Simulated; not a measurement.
Reactions of `C[SiH2][GaH][Cl]`.

Program: an electronic-structure code. Geometries: PBE0-D4/def2-TZVP. ΔE: electronic, gas phase. CCSD(T)/CBS is the MP2 limit (def2-TZVPP, def2-QZVPP) plus CCSD(T) − MP2 in def2-TZVPP, frozen cores. This one scheme is used for every species. Functionals use def2-TZVPP. Elements past krypton have def2 core potentials. For Ga, Te outer-core shells are correlated without core-valence functions, which leaves a few kJ/mol of doubt a bond. Scalar relativity is left out up to krypton. Each species was taken in one conformer, which may not be the lowest.

```csv
reaction,MP2/CBS(def2) (kJ/mol),ωB97M-V (kJ/mol),r2SCAN-D4 (kJ/mol),CCSD(T)/CBS(def2) (kJ/mol)
`C[SiH2][GaH][Cl]` + acetylene → `C#[C][GaH][Cl]` + `C[SiH3]`,-27,-21,-18,-21
`C[SiH2][GaH][Cl]` + `[NH2][ZnH]` → `C[SiH2][Zn][NH2]` + `[Cl][GaH2]`,-4,-4,-1,-2
`C[SiH2][GaH][Cl]` + `CBS` → `CB(C)S` + `[SiH3][GaH][Cl]`,-7,-8,-8,-8
`C[SiH2][GaH][Cl]` + `F[SiH2][SiH2]F` → `C[SiH2][SiH2][SiH2]F` + `[F][GaH][Cl]`,39,36,28,39
`C[SiH2][GaH][Cl]` + `OB(O)[TeH]` → `C[SiH2][Te]B(O)O` + `[Cl][GaH2]`,-66,-54,-48,-54
`C[SiH2][GaH][Cl]` + `F[SiH](S)S` → `CS[SiH](F)S` + `[SiH3][GaH][Cl]`,48,48,48,47
`C[SiH2][GaH][Cl]` + `CC(N)=O` → `C[SiH2]C(N)=O` + `[CH3][GaH][Cl]`,6,12,15,11
`C[SiH2][GaH][Cl]` + `OB(O)S` → `C[SiH2]SB(O)O` + `[Cl][GaH2]`,-61,-56,-52,-52
`C[SiH2][GaH][Cl]` + `B[SiH2][SiH3]` → `C[SiH2][GaH2]` + `B[SiH]([SiH3])Cl`,48,47,51,50
`C[SiH2][GaH][Cl]` + ethylmethylamine → `CC[N](C)[GaH][Cl]` + `C[SiH3]`,-47,-31,-30,-39
```

Largest T1 diagnostic: 0.016, for `[NH2][ZnH]`.

Wall-clock times of runs on species here (4 to 15 atoms): PBE0-D4/def2-TZVPP single point (27 runs), 0.4 to 11 s each on 2 to 4 threads, plus one NVIDIA H100 GPU for 4 of the runs; PBE0-D4/def2-TZVP vibrational analysis (22 runs), 6 s to 4.9 min each on 2 to 4 threads. They ran on various AMD EPYC, Arm Neoverse and Intel Xeon processors (where recorded). Some hosts and some GPUs were shared, so the times are rough. The program was a development build.
